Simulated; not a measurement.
The structure below was handed to an optimiser as a first guess. TiI4, start shape: square planar.

```xyz
5

Ti     0.0000     0.0000     0.0000
I      3.0520     0.0000     0.0000
I      0.0000     3.0520     0.0000
I     -3.0520     0.0000     0.0000
I      0.0000    -3.0520     0.0000
```
Charge 0, spin multiplicity 1.

Q: What does the optimisation end at, by B3LYP (VWN5)/def2-TZVP with def2 ECPs, restricted?

A: After 5 energy evaluations the energy has fallen by 49.1 kcal/mol and the intended bonds are there, in a shape that is square planar. The end point (D4h): first-order saddle, 51i cm⁻¹. The lowest imaginary mode moves mainly I2, I3, I4, I5. The symmetry of the start probably held the run here.
Followed downhill from there, the structure relaxes by a further 50.2 kcal/mol and now the bonds are those of the previous point, in a shape that is tetrahedral (now against before: I–Ti 2.56 against 2.65 Å; sorted bond angles differing by up to 71°). The end point (Td): minimum.

Final geometry:
```xyz
5

Ti     0.0000     0.0000     0.0000
I      2.0871     0.0000    -1.4753
I      0.0000     2.0871     1.4753
I     -2.0871     0.0000    -1.4753
I      0.0000    -2.0871     1.4753
```

Bonds are judged by distance (1.2 times the sum of covalent radii, 1.32 for bridging hydrogen, 1.5 where pieces are held stiffly; atoms across a flat four-ring of two O, N, S or halogen bridges, and doubly bridged s-block atoms, are not joined).
